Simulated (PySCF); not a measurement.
Geometry:
```csv
atom,x (Å),y (Å),z (Å)
Zn1,1.591,0.013,1.085
Cl2,1.010,-0.012,3.234
Cl3,3.402,0.057,-0.211
N4,0.492,1.654,0.366
C5,-0.519,2.148,1.086
C6,-1.270,3.232,0.644
C7,-0.947,3.814,-0.580
C8,0.118,3.298,-1.316
C9,0.817,2.211,-0.803
H10,-0.692,1.656,2.049
H11,-2.088,3.613,1.257
H12,-1.515,4.669,-0.954
H13,0.411,3.732,-2.273
H14,1.680,1.764,-1.310
N15,0.543,-1.651,0.342
C16,0.876,-2.174,-0.841
C17,0.203,-3.270,-1.370
C18,-0.840,-3.832,-0.637
C19,-1.170,-3.284,0.602
C20,-0.447,-2.189,1.060
H21,1.721,-1.693,-1.345
H22,0.500,-3.676,-2.338
H23,-1.388,-4.695,-1.024
H24,-1.972,-3.702,1.213
H25,-0.627,-1.720,2.034
```

Single conformer, equivalent nuclei averaged, no solvent, non-relativistic. Shieldings: GIAO B3LYP/pcSseg-1 (pcSseg-2 on Zn); geometry: PBE0-D3(BJ)/def2-SVP; PySCF 2.14.0 with density-fitted response routines.

References, each an isolated molecule treated in the same way: ¹³C (σref 179.24) and ¹H (σref 31.38) against TMS; ³⁵Cl (σref 930.46) against HCl; ¹⁵N (σref 263.54) vs NH3.

```tsv
atoms	nucleus	count	δ (ppm)
H10/H14/H21/H25	¹H	4	9.62
H12/H23	¹H	2	?
C7/C18	¹³C	2	?
C5/C9/C16/C20	¹³C	4	156.4
C6/C8/C17/C19	¹³C	4	129.9
N4/N15	¹⁵N	2	307.6
Cl2/Cl3	³⁵Cl	2	-158
H11/H13/H22/H24	¹H	4	7.31
```

**Question.** Fill in the missing shifts.

**Answer.** 
- C7/C18: 145.2 ppm, carbon bonded to 2 C, H
- H12/H23: 7.72 ppm, hydrogen on a carbon bonded to 2 C

Shifts are as computed, not scaled to solution data. Of 1313 compounds with measured shifts, 239 miss one by over three times the rms of a fit or turn the order of signals round; such compounds aren't used in these exercises. Experimental scales use liquid or dissolved standards, which lie at an offset from isolated NH3 (liquid NH3: subtract about 20 ppm). Unscaled 15N shifts of sp2 nitrogen come out 20 to 40 ppm too high even then.

The B3LYP/pcSseg-1 Zn:pcSseg-2 NMR shielding run behind this (25 atoms in its input) took 78 s on 2 threads of Intel Xeon 6975P-C, with a peak memory of 3.4 GiB. The host was shared with other jobs, which can slow a run.
